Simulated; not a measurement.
Species: Fm61+. Configuration: [Kr] 4d3.

Method: non-relativistic Kohn-Sham, TPSS, spin-polarised, spherical densities, point nucleus; open shells are filled with parallel spins first (spin-orbit coupling, left out, can overturn this in heavy ions); meta-GGA in the generalised Kohn-Sham scheme; relativity is left out, which matters for an element this heavy; computed with a radial shooting solver on a logarithmic mesh with Libxc functionals.

Energy parts (hartree):
total: -28267.4228
kinetic: 28265.1445
electron-nucleus: -61292.7024
Hartree: 5112.5331
exchange-correlation: -352.3979

Orbitals (lengths in bohr, moments of r in powers of bohr):
orbital  occ.  eigenvalue (hartree)      <r^2>
1s up       1             -4521.607  0.0003049
1s down     1             -4521.608  0.0003049
2s up       1             -903.7632   0.004642
2s down     1             -903.5466   0.004642
2p up       3             -880.8049   0.003402
2p down     3             -880.6436   0.003401
3s up       1             -323.8909    0.02670
3s down     1             -323.8077    0.02666
3p up       3             -312.9976    0.02419
3p down     3             -312.9052    0.02416
3d up       5             -293.1581    0.01807
3d down     5             -292.9863    0.01806
4s up       1             -159.3788    0.09808
4s down     1             -158.9014    0.09829
4p up       3             -154.2872    0.09534
4p down     3             -153.7970    0.09556
4d up       3             -145.3012    0.08742
4d down     0             -144.7903    0.08760

The highest occupied level is 4d up at -3953.8 eV. Summed over all electrons, <r^2> = 1.441 bohr^2, which gives a Langevin (diamagnetic) susceptibility term of -1.14 x 10^-6 cm^3/mol. For comparison, the ionisation energy in NIST's Atomic Spectra Database is 4070 eV (theoretical). In exact Kohn-Sham theory the highest level is minus the ionisation energy, but local and semilocal functionals leave it too shallow, through self-interaction and a potential that decays too fast; potentials with the right tail come closer. The spin density at the nucleus is -6.38 e/bohr^3 (1s -0.13, 2s -10.14, 3s -9.70, 4s 13.59). Spin moment in Bohr magnetons: 3. Virial ratio -V/T = 2.00008.

Time and hardware: the run behind this needed 0.14 s on one thread (processor not recorded).
